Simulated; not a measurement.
CH6BClOSi (`CB(Cl)O[SiH3]`), relaxed with RKS PBE0-D4/def2-TZVP from a PBE-D4/def2-SVP geometry. The force threshold is 0.005 eV/Å; the program also tests the step.

Charge 0, multiplicity 1.

Start:

```xyz
11

C     0.381    0.307   -2.042
B     0.430    0.182   -0.480
Cl    1.972    0.532    0.394
O    -0.642   -0.198    0.257
Si   -0.777   -0.404    1.949
H     1.025   -0.474   -2.502
H    -0.646    0.189   -2.438
H     0.796    1.278   -2.381
H    -2.197   -0.824    2.176
H     0.160   -1.478    2.415
H    -0.501    0.891    2.653
```

| step | energy (eV) | largest force (eV/Å) | largest move (Å) |
| --- | --- | --- | --- |
| 1 | -24252.5799 | 0.608 | 0.000 |
| 2 | -24252.6235 | 0.469 | 0.029 |
| 3 | -24252.6337 | 0.119 | 0.016 |
| 4 | -24252.6342 | 0.147 | 0.026 |
| 5 | -24252.6350 | 0.075 | 0.015 |
| 6 | -24252.6359 | 0.016 | 0.033 |
| 7 | -24252.6361 | 0.003 | 0.015 |
| 8 | -24252.6361 | 0.023 | 0.035 |
| 9 | -24252.6362 | 0.016 | 0.005 |
| 10 | -24252.6362 | 0.007 | 0.020 |
| 11 (rejected) | -24252.6362 | 0.021 | 0.022 |
| 12 | -24252.6363 | 0.007 | 0.011 |
| 13 | -24252.6363 | 0.005 | 0.010 |
| 14 | -24252.6363 | 0.003 | 0.002 |

End:

```xyz
11

C     0.373    0.296   -2.022
B     0.451    0.163   -0.472
Cl    2.011    0.476    0.349
O    -0.604   -0.180    0.285
Si   -0.783   -0.390    1.927
H     1.085   -0.385   -2.498
H    -0.627    0.085   -2.403
H     0.667    1.303   -2.334
H    -2.199   -0.769    2.129
H     0.110   -1.474    2.401
H    -0.485    0.876    2.638
```

Run time 55 s (4 threads of a server CPU on a shared host); peak host memory 0.55 GiB.
